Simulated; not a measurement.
A set of 12 reactions (ligand exchange), with CCSD(T)/CBS values in kJ/mol:

| reaction | ΔE |
| --- | --- |
| `CN([SiH2]F)[SiH2]Cl` + `[SiH3]S` → `F[SiH2]S[SiH3]` + `CN[SiH2]Cl` | 3.1 |
| `BN(C)[SiH2]Cl` + H–F → `F[SiH2]Cl` + `BNC` | -86.9 |
| `[SiH3][O][Al]([O][SiH3])[O][SiH3]` + `[OH][Ga]([Cl])[Cl]` → `[SiH3][O][Ga]([Cl])[Cl]` + `[OH][Al]([O][SiH3])[O][SiH3]` | 10.2 |
| `[SiH3]C1([SiH3])[SiH2]S1` + `O=C(O)O` → `O=C(O)O[SiH3]` + `[SiH3]C1[SiH2]S1` | -61.0 |
| `BC(C)[SiH2]S` + `OBF` → `BOBF` + `CC[SiH2]S` | -99.1 |
| `O=C([SiH3])[SiH](O)Cl` + `B[SiH2]N` → `B[SiH2]N[SiH3]` + `O=C[SiH](O)Cl` | -71.2 |
| `[SiH3]C[NH][AlH][SH]` + `C=C(O)Cl` → `C=C(Cl)O[SiH3]` + `C[NH][AlH][SH]` | -101.4 |
| `[SiH3]/N=C\S` + `[OH][Ga]([OH])[Cl]` → `[OH][Ga]([Cl])[O][SiH3]` + `N=CS` | -61.0 |
| `C=C(F)[SiH2]N` + `[OH][SnH3]` → `N[SiH2][O][SnH3]` + `C=CF` | -130.6 |
| `C[O][AlH][CH2]F` + H–F → `C[O][AlH][F]` + `CF` | -213.4 |
| `[SiH3]/N=C\S` + `[OH][SbH2]` → `[SiH3][O][SbH2]` + `N=CS` | -61.5 |
| `O[SiH](F)[SiH3]` + `N[SiH3]` → `O[SiH](F)N[SiH3]` + SiH₄ | -99.4 |

Computed with an electronic-structure code on PBE0-D4/def2-TZVP structures; ΔE is electronic, products minus reactants. CCSD(T)/CBS is the MP2 limit (def2-TZVPP, def2-QZVPP) plus CCSD(T) − MP2 in def2-TZVPP, frozen cores. This one scheme is used for every species. Double bonds are as drawn, so ΔE can hold a change between cis and trans. Functionals use def2-TZVPP. B3LYP here is the variant with VWN-RPA as its local correlation; programs differ in this. def2 core potentials past Kr. For Ga, Sb, Sn outer-core shells are correlated without core-valence functions, which leaves a few kJ/mol of doubt a bond. Scalar relativity is left out up to krypton. One conformer a species, not always the lowest.

(1) Give the mean, mean absolute and largest difference (level minus CCSD(T)/CBS, kJ/mol) for: PBE0-D4, B3LYP-D4, ωB97M-V, r2SCAN, HF/def2-TZVPP, MP2/def2-TZVPP, SCS-MP2/def2-TZVPP, CCSD/def2-TZVPP, CCSD(T)/def2-TZVPP, HF/def2-QZVPP, MP2/def2-QZVPP, SCS-MP2/def2-QZVPP, MP2/CBS(def2), CCSD/CBS(def2). (An estimate is asked.)

The largest T1 diagnostic in the set is 0.015, for `[SiH3]/N=C\S` (customary mark 0.02).

CCSD(T)/CBS is a level of theory with its own doubt, and the functionals carry their triple-zeta basis error, so these figures describe this set and don't rank the functionals.

Answers

(1) The calculation gave: 
| level | mean | mean absolute | largest |
| --- | --- | --- | --- |
| PBE0-D4 | 6.0 | 7.5 | 13.9 |
| B3LYP-D4 | 0.4 | 3.1 | -7.2 |
| ωB97M-V | -0.2 | 1.9 | -6.4 |
| r2SCAN | 0.9 | 5.3 | -13.4 |
| HF/def2-TZVPP | -16.3 | 17.0 | -32.5 |
| MP2/def2-TZVPP | -1.2 | 2.9 | -8.4 |
| SCS-MP2/def2-TZVPP | -4.3 | 4.9 | -9.0 |
| CCSD/def2-TZVPP | -3.2 | 4.0 | -6.7 |
| CCSD(T)/def2-TZVPP | -0.7 | 1.5 | 4.1 |
| HF/def2-QZVPP | -17.3 | 18.1 | -33.7 |
| MP2/def2-QZVPP | -1.1 | 2.9 | -7.4 |
| SCS-MP2/def2-QZVPP | -4.3 | 4.5 | -9.0 |
| MP2/CBS(def2) | -0.5 | 3.1 | -6.2 |
| CCSD/CBS(def2) | -2.5 | 2.7 | -4.5 |

Wall times of runs on species here (2 to 16 atoms): PBE0-D4/def2-TZVPP single point (45 runs), 0.15 to 7.5 s each on 2 to 8 threads, plus one NVIDIA H100 GPU for 2 of the runs; B97M-V/def2-TZVPP single point (35 runs), 0.45 to 25 s each on 2 to 8 threads, plus one NVIDIA H100 GPU for one of the runs; wB97M-V/def2-TZVPP single point (45 runs), 0.55 to 29 s each on 2 to 8 threads, plus one NVIDIA H100 GPU for 2 of the runs; MP2/def2-QZVPP single point (36 runs), 4.6 to 54 s each on 2 to 8 threads, plus one NVIDIA H100 GPU for 3 of the runs; PBE0-D4/def2-TZVP relaxation (45 runs), 0.76 s to 7.6 min each on 2 to 8 threads, plus one NVIDIA H100 GPU for 3 of the runs; PBE0-D4/def2-TZVP vibrational analysis (35 runs), 1.2 s to 8.5 min each on 2 to 8 threads, plus one NVIDIA H100 GPU for one of the runs. They ran on various AMD EPYC, Arm Neoverse and Intel Xeon processors (where recorded). Some hosts and some GPUs were shared with other jobs. The program was a development build.
